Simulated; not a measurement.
All-electron atom: Fm III in [Rn] 5f12.

Method: Dirac Kohn-Sham, PBE, spin-unpolarised, spherical densities, point nucleus; open shells are shared between the two j in proportion to 2j + 1; computed with a radial shooting solver on a logarithmic mesh with Libxc functionals.

Energy parts (eV):
total: -950289.03
kinetic: 1232605.29
electron-nucleus: -2516214.38
Hartree: 348594.04
exchange-correlation: -15273.97

Orbitals (lengths in bohr, moments of r in powers of bohr; r(90%) holds 90 % of the orbital's charge):
orbital     occ.  eigenvalue (eV)   <1/r>      <r>       <r^4>  r(90%)
1s1/2          2        -142581.9   145.0  0.01196   1.230e-07  0.0224
2s1/2          2        -27519.85   37.36  0.04936  0.00001595  0.0787
2p1/2          2        -26587.93   37.16  0.03949   8.893e-06  0.0677
2p3/2          4        -20731.51   25.12  0.05089  0.00001968  0.0828
3s1/2          2        -7134.393   13.41   0.1292   0.0005674   0.191
3p1/2          2        -6714.302   13.27   0.1208   0.0004744   0.184
3p3/2          4        -5335.278   10.07   0.1412   0.0008439   0.212
3d3/2          4        -4699.858   9.977   0.1211   0.0005222   0.188
3d5/2          6        -4435.475   9.396   0.1270   0.0006115   0.196
4s1/2          2        -1911.842   5.743   0.2788     0.01106   0.399
4p1/2          2        -1718.697   5.618   0.2759     0.01105   0.400
4p3/2          4        -1344.340   4.524   0.3148     0.01838   0.454
4d3/2          4        -1046.648   4.351   0.3084     0.01837   0.456
4d5/2          6        -980.3362   4.146   0.3195     0.02099   0.471
4f5/2          6        -588.0545   3.908   0.3022     0.01954   0.464
4f7/2          8        -569.6382   3.831   0.3075     0.02082   0.471
5s1/2          2        -449.3850   2.604   0.5668      0.1804   0.799
5p1/2          2        -370.0755   2.486   0.5842      0.2090   0.830
5p3/2          4        -273.2060   2.066   0.6659      0.3532   0.946
5d3/2          4        -158.9812   1.847   0.7283      0.5459    1.06
5d5/2          6        -144.6981   1.764   0.7563      0.6371    1.10
6s1/2          2         -74.4589   1.077    1.254       4.477    1.79
6p1/2          2         -51.0702  0.9518    1.399       7.311    2.02
6p3/2          4         -36.3292  0.7683    1.676       15.34    2.44
5f5/2    5.14286         -20.5759   1.233    1.092       4.852    1.76
5f7/2    6.85714         -18.6085   1.191    1.134       5.927    1.84
7s1/2          0         -15.7689  0.3899    3.220       192.9    4.60
6d3/2          0         -13.5195  0.4904    2.578       101.8    3.95
6d5/2          0         -12.7291  0.4620    2.720       124.7    4.15

The highest occupied level is 5f7/2 at -18.608 eV. For comparison, the ionisation energy in NIST's Atomic Spectra Database is 23.2 eV (semi-empirical). In exact Kohn-Sham theory the highest level is minus the ionisation energy, but local and semilocal functionals leave it too shallow, through self-interaction and a potential that decays too fast; potentials with the right tail come closer.

Beside tabulated values, note that spin-unpolarised runs miss the spin-polarisation part of the exchange energy of open shells.

Time and hardware: the run behind this needed 0.18 s (wall time) on one thread (processor not recorded).
